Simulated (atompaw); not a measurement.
## Zr (Z = 40): PAW (atompaw) pseudisation with PBEsol, scalar-relativistic reference atom.

atompaw 4.2.0.5 was run on this input:

```
Zr 40
GGA-PBESOL scalarrelativistic loggrid 1500 logderivrange -4 5 226
5 5 4 0 0 0
5 0 1.75
5 1 0.25
4 2 2
0 0 0
c
c
c
c
v
c
c
v
v
c
v
2
3.00 2.90 2.15 1.75
y
0.65
n
n
y
1.15
n
custom polynom vanderbiltortho besselshape
3 0 troulliermartins
3.00
3.00
2.45
2.45
3.00
3.00
PWSCFOUT
UPFDX 0.0125d0 UPFXMIN -7.d0 UPFZMESH 40.d0
END
```

Command:

```bash
atompaw < Zr.input > Zr.log
```

The program printed (summary file):

```
Completed calculations for Zr (AE)

 Exchange-correlation type: GGA, Perdew-Burke-Ernzerhof modified (PBEsol)

 Radial integration grid is logarithmic
 r0 =   2.1400192E-04 h =   8.5600766E-03   n =      1500 rmax =   8.0000000E+01

 Scalar relativistic calculation

 AEatom converged in  34 iterations
   nz     =  40.00
   delta  =       2.321306555766E-15

 All Electron Orbital energies:
  n  l      occupancy      energy
  1  0      2.0000000E+00 -1.3092834E+03
  2  0      2.0000000E+00 -1.8144419E+02
  3  0      2.0000000E+00 -2.9734750E+01
  4  0      2.0000000E+00 -4.0260104E+00
  5  0      1.7500000E+00 -3.4229884E-01
  2  1      6.0000000E+00 -1.6184126E+02
  3  1      6.0000000E+00 -2.3350313E+01
  4  1      6.0000000E+00 -2.4069895E+00
  5  1      2.5000000E-01 -1.1867867E-01
  3  2      1.0000000E+01 -1.2863512E+01
  4  2      2.0000000E+00 -2.8560549E-01

 Total energy
   Total                    :    -7192.91040230536419

 ---
 Completed calculations for Zr (SC)

 Exchange-correlation type: GGA, Perdew-Burke-Ernzerhof modified (PBEsol)

 Radial integration grid is logarithmic
 r0 =   2.1400192E-04 h =   8.5600766E-03   n =      1500 rmax =   8.0000000E+01

 Scalar relativistic calculation

 SCatom converged in   4 iterations
   nz     =  40.00
   delta  =       1.009394250221E-16

 Valence Electron Orbital energies:
  n  l      occupancy      energy
   5  0      1.7500000E+00 -3.4229884E-01
   4  1      6.0000000E+00 -2.4069895E+00
   5  1      2.5000000E-01 -1.1867867E-01
   4  2      2.0000000E+00 -2.8560549E-01

 Total energy
   Total                    :    -7192.91040228350721
   Valence                  :     -272.41390870520627

 PAW parameters:
       lmax =            2
         rc =    3.0145451773161365
        irc =         1117
   rc_shape =    2.9130661495031926
    rc_vloc =    2.1588546810488025
    rc_core =    1.7578885356545089
   Vloc: Norm-conserving Troullier-Martins with l= 3;e=   0.0000E+00
   Projector type: polynomial pseudization + Vanderbilt ortho.
   Bessel compensation charge shape zeroed at   2.9131E+00

 Number of basis functions     6
 No.   n  nodes  l      Energy         Cp coeff         Occ
  1    5    4    0   -0.3422988E+00  0.5747394E+02  0.1750000E+01
  2  999    5    0    0.6500000E+00  0.2072730E+01  0.0000000E+00
  3    4    2    1   -0.2406990E+01  0.1200452E+01  0.6000000E+01
  4    5    3    1   -0.1186787E+00  0.2643822E+02  0.2500000E+00
  5    4    1    2   -0.2856055E+00  0.7799852E+00  0.2000000E+01
  6  999    2    2    0.1150000E+01 -0.1012695E+01  0.0000000E+00

 Eigenvalues of overlap operator (in the basis of projectors):
    1        1.21187938E-01
    2        2.24652908E+00
    3        2.74271338E+00
    4        3.51347642E+02
    5        4.89005552E+02
    6        7.66025397E+02

 Orbital leakage outside PAW augmentation regions
   orb  is_core?  %out_of_sphere
   1 0    T           0.00
   2 0    T           0.00
   3 0    T           0.00
   4 0    T           0.13
   5 0    F          67.32
   2 1    T           0.00
   3 1    T           0.00
   4 1    F           0.72
   5 1    F          88.19
   3 2    T           0.00
   4 2    F          21.07

 Summary of PAW energies
   Total valence energy     :   -272.41390972686293
   Smooth energy            :     -0.50781335283515
   One center               :   -271.90609637402775
   Smooth kinetic           :     11.79436457597078
   Vloc energy              :     -9.56567151593601
   Smooth exch-corr         :     -6.40968394250041
   One-center xc            :   -217.19657089717742
```

Note: ghost state, extra bound levels that the all-electron valence spectrum of the same l lacks: s at -112.2 eV. A true bound ghost makes a file unfit for plane-wave use.

The run took about 15 s on one core of a shared server CPU.
